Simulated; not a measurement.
The ruthenium ion Ru+, 43 electrons, occupied as [Ar] 3d10 4s2 4p5.75 4d7.25 (fractional occupations, a model configuration).

Calculated with a radial shooting solver on a logarithmic mesh with Libxc functionals: scalar-relativistic Kohn-Sham, r2SCAN, spin-polarised, spherical densities, finite nucleus; open shells are filled with parallel spins first (spin-orbit coupling, left out, can overturn this in heavy ions); meta-GGA in the generalised Kohn-Sham scheme; Fermi nuclear charge, rms radius 4.4809 fm.

Energy parts (hartree):
| part | energy |
|---|---|
| total | -4530.71897 |
| kinetic | 4685.24912 |
| electron-nucleus | -10917.35958 |
| Hartree | 1835.12712 |
| exchange-correlation | -133.73562 |

Orbitals (lengths in bohr, moments of r in powers of bohr; <r^-3> diverges for s and p1/2):
1s up: occ. 1; eigenvalue (hartree) -808.1647; <r> 0.03344
1s down: occ. 1; eigenvalue (hartree) -808.1625; <r> 0.03344
2s up: occ. 1; eigenvalue (hartree) -116.9240; <r> 0.1456
2s down: occ. 1; eigenvalue (hartree) -116.9030; <r> 0.1456
2p up: occ. 3; eigenvalue (hartree) -104.6492; <r> 0.1270; <r^-3> 3001
2p down: occ. 3; eigenvalue (hartree) -104.6324; <r> 0.1270; <r^-3> 3001
3s up: occ. 1; eigenvalue (hartree) -21.03002; <r> 0.4017
3s down: occ. 1; eigenvalue (hartree) -21.02299; <r> 0.4017
3p up: occ. 3; eigenvalue (hartree) -16.96101; <r> 0.4023; <r^-3> 516.8
3p down: occ. 3; eigenvalue (hartree) -16.95136; <r> 0.4024; <r^-3> 516.1
3d up: occ. 5; eigenvalue (hartree) -10.43380; <r> 0.3841; <r^-3> 69.28
3d down: occ. 5; eigenvalue (hartree) -10.41572; <r> 0.3841; <r^-3> 69.22
4s up: occ. 1; eigenvalue (hartree) -3.20941; <r> 1.024
4s down: occ. 1; eigenvalue (hartree) -3.11161; <r> 1.021
4p up: occ. 3; eigenvalue (hartree) -2.08327; <r> 1.132; <r^-3> 76.56
4p down: occ. 2.75; eigenvalue (hartree) -1.97995; <r> 1.130; <r^-3> 77.59
4d up: occ. 5; eigenvalue (hartree) -0.50844; <r> 1.596; <r^-3> 5.635
4d down: occ. 2.25; eigenvalue (hartree) -0.41190; <r> 1.663; <r^-3> 5.402

The highest occupied level is 4d down at -11.208 eV. Spin moment in Bohr magnetons: 3. The spin density at the nucleus is -2.428 e/bohr^3 (1s -0.200, 2s -1.025, 3s 1.214, 4s -2.417). Summed over all electrons, <r^2> = 37.38 bohr^2, which gives a Langevin (diamagnetic) susceptibility term of -29.6 x 10^-6 cm^3/mol. The electron density at the nucleus is 1.124e+05 e/bohr^3 (large components only). The density falls to 0.001 e/bohr^3 at r = 3.79 bohr.

The calculation behind this took 0.18 s of wall time on one thread (processor not recorded).
